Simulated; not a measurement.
Task: Ac7+, configuration [Hg] 6p2. Method: scalar-relativistic Kohn-Sham, exchange-only LDA, spin-polarised, spherical densities, point nucleus; open shells are filled with parallel spins first (spin-orbit coupling, left out, can overturn this in heavy ions); computed with a radial shooting solver on a logarithmic mesh with Libxc functionals. Some entries of the table are withheld. Estimate them.

orbital,occ.,eigenvalue (Ry),<r> (bohr),<r^2> (bohr^2)
1s up,1,-7873.305,0.01432,0.0002870
1s down,1,-7873.297,0.01432,0.0002870
2s up,1,-1458.221,0.06019,0.004308
2s down,1,-1458.218,0.06019,0.004308
2p up,3,-1225.360,0.05564,0.003793
2p down,3,-1225.354,0.05564,0.003793
3s up,1,-367.8962,0.1553,0.02762
3s down,1,-367.8916,0.1553,0.02762
3p up,3,-302.7240,0.1588,0.02928
3p down,3,-302.7189,0.1588,0.02928
3d up,5,-243.3466,0.1443,0.02432
3d down,5,-243.3419,0.1443,0.02432
4s up,1,-95.63248,0.3378,0.1287
4s down,1,-95.62517,0.3378,0.1287
4p up,3,-74.32056,0.3627,0.1494
4p down,3,-74.31263,0.3627,0.1494
4d up,5,-51.93225,0.3775,0.1640
4d down,5,-51.92364,0.3775,0.1640
4f up,7,-27.82901,0.3786,0.1686
4f down,7,-27.82002,0.3785,0.1686
5s up,1,-24.97430,0.7125,0.5673
5s down,1,-24.95450,0.7123,0.5669
5p up,3,-18.50277,0.8024,0.7224
5p down,3,-18.47900,0.8015,0.7205
5d up,5,-11.48263,0.9514,1.027
5d down,5,-11.43956,0.9470,1.016
6s up,1,-8.29176,1.510,2.527
6s down,1,-8.12384,1.499,2.493
6p up,2,(1),1.747,3.385
6p down,0,(2),1.741,3.366
5f up,0,-5.24117,1.400,(3)
5f down,0,-5.11547,1.375,(4)
7s up,0,-4.02380,2.765,8.472
7s down,0,-3.88879,2.813,8.756

Result: 
(1) 6p up eigenvalue (Ry): -6.52650
(2) 6p down eigenvalue (Ry): -6.32696
(3) 5f up <r^2> (bohr^2): 2.271
(4) 5f down <r^2> (bohr^2): 2.192

Timing: the calculation behind this took 0.35 s on one thread (processor not recorded).
